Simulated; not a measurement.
One change: `CO[SiH](C)O` becomes `CO[Si](C)(O)Cl`.

PBE0-D4/def2-TZVP geometries, multiplicity 1. Each molecule was computed in one conformer, which needn't be the lowest.

```tsv
property	`CO[SiH](C)O`
size of the dipole moment (B3LYP/def2-TZVPP) / D	1.56
size of the dipole moment (PBE/def2-TZVPP) / D	1.41
HOMO–LUMO gap (PBE0/def2-TZVPP) / eV	8.88
HOMO energy (ωB97M-V/def2-TZVPP) / eV	-10.51
size of the dipole moment (ωB97M-V/def2-TZVPP) / D	1.57
LUMO energy (ωB97M-V/def2-TZVPP) / eV	2.23
```

(1) What does the change do to each property? (Estimate.)

Results:

(1) The program gave:
```json
{"property": "size of the dipole moment (B3LYP/def2-TZVPP) / D", "`CO[Si](C)(O)Cl`": "1.39", "shift": "-0.17"}
{"property": "size of the dipole moment (PBE/def2-TZVPP) / D", "`CO[Si](C)(O)Cl`": "1.33", "shift": "-0.08"}
{"property": "HOMO–LUMO gap (PBE0/def2-TZVPP) / eV", "`CO[Si](C)(O)Cl`": "9.32", "shift": "0.44"}
{"property": "HOMO energy (ωB97M-V/def2-TZVPP) / eV", "`CO[Si](C)(O)Cl`": "-10.83", "shift": "-0.32"}
{"property": "size of the dipole moment (ωB97M-V/def2-TZVPP) / D", "`CO[Si](C)(O)Cl`": "1.39", "shift": "-0.18"}
{"property": "LUMO energy (ωB97M-V/def2-TZVPP) / eV", "`CO[Si](C)(O)Cl`": "2.32", "shift": "0.09"}
```

With PBE0 the HOMO falls by 0.34 eV and the LUMO rises by 0.10 eV, so the gap widens by about 0.44 eV. PBE moves the HOMO by -0.32 eV and ωB97M-V by -0.32 eV. Dipoles are sizes alone; their direction can turn.

B3LYP here is the variant with VWN-RPA as its local correlation; programs differ in this.

Positive LUMOs are unbound, so they and the gaps depend on the basis.

Wall-clock times of runs on species here (13 atoms): PBE0-D4/def2-TZVPP single point (2 runs), 3.6 to 13 s each; wB97M-V/def2-TZVPP single point (2 runs), 7.5 to 9.5 s each; PBE0-D4/def2-TZVP relaxation (2 runs), 44 to 61 s each. They ran on one NVIDIA H100 GPU, with 2 threads of AMD EPYC 7R13. The hosts and some GPUs were shared, and the program was a development build.
